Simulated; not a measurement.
Program: an electronic-structure code. Geometries: PBE0-D4/def2-TZVP. ΔE: electronic, gas phase. CBS: MP2 limit from def2 TZ/QZ plus the TZ coupled-cluster correction, frozen cores. DFT in def2-TZVPP. B3LYP here is the variant with VWN-RPA as its local correlation; programs differ in this. For Br outer-core shells are correlated without core-valence functions, which leaves a few kJ/mol of doubt a bond. Scalar relativity is left out up to krypton. One conformer a species, not always the lowest.

Consider the cleavage of the Si–Si bond: `[SiH3][SiH2]Br` + `OC(F)(F)F` → `FC(F)(F)O[SiH3]` + `[SiH3]Br`.

CCSD(T)/CBS gives -81.4 kJ/mol.

Question: Another level gave -75.2 kJ/mol. Which?
A. SCS-MP2/def2-TZVPP
B. B3LYP/def2-TZVPP
C. r2SCANh-D4/def2-TZVPP
D. MP2/def2-TZVPP

Answer: C. r2SCANh-D4 -75.2, B3LYP -82.7, MP2/def2-TZVPP -88.1, SCS-MP2/def2-TZVPP -93.0 kJ/mol.

Largest T1 diagnostic among the species: 0.012.

From PBE to PBE0 (25 % exact exchange), in def2-TZVPP and without D4, ΔE moves by −6.2 kJ/mol. In def2-TZVPP, CCSD(T) changes the Hartree–Fock value by +22.5 kJ/mol (the triples alone add +3.0 kJ/mol) and MP2 changes it by +15.8 kJ/mol. Leaving LDA and LC-ωPBE aside and taking each functional with its dispersion term where it has one, the values, not all of them listed here, spread over 32.9 kJ/mol, from BHLYP-D4 to PBE-D4.

CCSD(T)/CBS has its own doubt, a few kJ/mol and more with outer-core shells, so smaller differences from it don't rank the levels.

Wall times of runs on species here (5 to 9 atoms): LC-wPBE/def2-TZVPP single point, 0.85 s on 4 threads; BHLYP-D4/def2-TZVPP single point (4 runs), 0.95 to 3.9 s each on 2 to 4 threads; PBE0-D4/def2-TZVP relaxation (4 runs), 5.5 to 48 s each on 2 to 4 threads; PBE0-D4/def2-TZVP vibrational analysis (4 runs), 20 s to 2.9 min each on 2 to 4 threads. The processor was Arm Neoverse V1 (where recorded). Some hosts were shared with other jobs. The program was a development build.
